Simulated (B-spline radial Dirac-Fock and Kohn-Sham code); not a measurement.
Model: multi-electron Dirac-Fock with separately optimised hole states, Breit and Lamb-shift corrections added in first order. Program: a radial B-spline solver. Free atoms and ions in their tabulated ground configurations, energies from the vacuum level.

Question: Order these levels by binding energy, lowest first.
A. Co⁶⁺ 3s
B. No⁷⁺ 6p1/2
C. Hf⁴⁺ 4d5/2
D. I⁵⁺ 4p3/2
E. Tl⁴⁺ 5p3/2
F. Ra⁶⁺ 5d5/2

Answer: E (130.4 eV), F (140.9 eV), B (144.3 eV), D (203.5 eV), A (234.3 eV), C (266.0 eV).

Values without a named source are computed, but for edge energies of neutral atoms, which are taken from tables.
